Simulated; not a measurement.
A nudged elastic band was laid between two geometries of CH9NSi3 (14 atoms, charge 0, multiplicity 1).

Theory: RKS B3LYP-D4/def2-SVP.

```json
{
 "movable images": "5",
 "climbing image": "yes",
 "spring": "5.0 eV/Å²",
 "optimiser": "quadratic models (default)",
 "start path": "IDPP",
 "force threshold": "0.05 eV/Å",
 "iteration limit": "60",
 "end points": "relaxed"
}
```

Initial state:

```xyz
14
Properties=species:S:1:pos:R:3
Si -1.659 1.417 1.292
Si -0.172 0.837 -0.442
N -0.410 -0.769 -1.102
C 0.755 -1.620 -0.822
Si 1.825 -0.281 0.080
H -1.313 2.750 1.875
H -3.072 1.477 0.803
H -1.591 0.393 2.378
H -0.150 1.958 -1.441
H -1.215 -1.181 -1.565
H 1.239 -2.018 -1.735
H 0.523 -2.486 -0.171
H 2.140 -0.592 1.505
H 3.088 0.085 -0.625
```

Final state:

```xyz
14
Properties=species:S:1:pos:R:3
Si -1.252 1.511 1.620
Si 0.181 0.922 -0.155
N -0.497 -0.238 -1.281
C 0.284 -1.484 -1.274
Si 1.591 -0.944 0.050
H -2.483 2.197 1.119
H -1.678 0.284 2.359
H -0.569 2.430 2.582
H 0.726 2.184 -0.759
H -1.313 -0.177 -1.882
H 0.741 -1.723 -2.254
H -0.302 -2.369 -0.960
H 1.563 -1.742 1.311
H 2.996 -0.880 -0.448
```

Question: Which bonds break or form, and what moves?

Answer: No bond is made or broken. The dihedral H6–Si1–Si2–Si5 goes from 88 to -151°.

Question: Give the energies along the band, and the barrier.

Answer: The run converged. The highest image is number 3 of 0 to 6, 4.4 kJ/mol above the ends, which have the same energy within 2 meV. A vibrational analysis at the climbing image gives one clearly imaginary mode, 88i cm⁻¹: a first-order saddle point.

```csv
image,path coordinate (Å),energy (kJ/mol),dihedral H6–Si1–Si2–Si5 (°)
0,0.00,0.0,88
1,0.78,1.0,108
2,1.57,3.3,128
3,2.35,4.4,147
4,3.14,3.3,168
5,3.93,1.1,-172
6,4.72,0.0,-151
```

Question: What is the geometry of the highest image?

Answer: 
```xyz
14
Properties=species:S:1:pos:R:3
Si -1.370 1.494 1.561
Si 0.095 0.918 -0.211
N -0.475 -0.350 -1.278
C 0.405 -1.526 -1.201
Si 1.667 -0.801 0.077
H -1.709 2.952 1.567
H -2.643 0.717 1.442
H -0.754 1.165 2.885
H 0.525 2.190 -0.884
H -1.301 -0.399 -1.866
H 0.874 -1.788 -2.169
H -0.106 -2.435 -0.828
H 1.723 -1.529 1.378
H 3.056 -0.638 -0.444
```

Question: What are the harmonic wavenumbers there?

Answer: 88i, 56, 103, 158, 338, 363, 431, 460, 471, 502, 525, 571, 648, 673, 741, 790, 822, 848, 894, 942, 947, 949, 1054, 1169, 1172, 1338, 1480, 2146, 2190, 2198, 2199, 2212, 2221, 2984, 3022, 3582 cm⁻¹.

The band took 4 iterations and about 3 core-minutes.

Time of the run: 92 s on 2 threads of Arm Neoverse V2 (shared host), peak memory 0.31 GiB.
